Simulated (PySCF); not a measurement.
# A series of derivatives of C1C[CH2][GeH2][CH2]1

Parent skeleton `[CH2:1]1[CH2:2][CH2:3][GeH2:4][CH2:5]1`; one hydrogen on atom 4 is replaced by X. Hydrogens on one atom are averaged.

All values are calculated (PySCF): PBE0-D3(BJ)/def2-SVP structure, NMR shieldings at PBE0/pcSseg-1/GIAO. A single conformation, gas phase, averaged over atoms made equivalent by symmetry, fast rotation or ring inversion, non-relativistic Hamiltonian.

Shifts are taken against calculated references (same method and geometry level): ¹³C (σ = 184.41 ppm), ¹H (σ = 31.27 ppm) vs TMS; ⁷³Ge (σ = 1330.28 ppm) against GeMe4.

Parent (X = H): C1/C2 31.2, C3/C5 10.4, Ge4 -119.3, H(C1)/H(C2) 1.48, H(C3)/H(C5) 0.86, H(Ge4) 4.13 ppm. Effects are Δδ = δ(X) − δ(H), positive for deshielding.

(1) Give Δδ (ppm) for X = NHSiH3, CH2NH2, COCH3, C(S)CH3, SSiH3, CONH2.

(2) Which position responds most, and to which substituents?

Results:

(1) 
```
      X                         SMILES  C1/C2  C3/C5     Ge4  H(C1)/H(C2)  H(C3)/H(C5)  H(Ge4)
 NHSiH3  [SiH3][NH][GeH]1[CH2]CC[CH2]1   -1.7   +5.9  +170.3        -0.03        -0.16   +0.88
 CH2NH2      N[CH2][GeH]1[CH2]CC[CH2]1   -0.2   +1.2   +86.3        -0.01        -0.14   -0.10
  COCH3    C[C](=O)[GeH]1[CH2]CC[CH2]1   +0.0   +3.2   +15.8        +0.05        +0.01   +0.68
C(S)CH3    C[C](=S)[GeH]1[CH2]CC[CH2]1   +0.2   +8.5   +52.5        +0.13        +0.01   +1.00
  SSiH3   [SiH3][S][GeH]1[CH2]CC[CH2]1   -1.1   +8.1  +151.9        +0.09        +0.17   +1.09
  CONH2    N[C](=O)[GeH]1[CH2]CC[CH2]1   +0.0   +3.2   +28.6        +0.12        +0.12   +0.48
```

(2) Ge4: from +15.8 ppm with COCH3 to +170.3 ppm with NHSiH3.

Timing: 7 timed runs behind this (PBE0/pcSseg-1 NMR shielding; inputs of 15 to 20 atoms) needed 17 s to 2.7 min of wall time each (median 79 s), on one thread of various AMD EPYC, Arm Neoverse and Intel Xeon processors. The hosts were shared with other jobs.
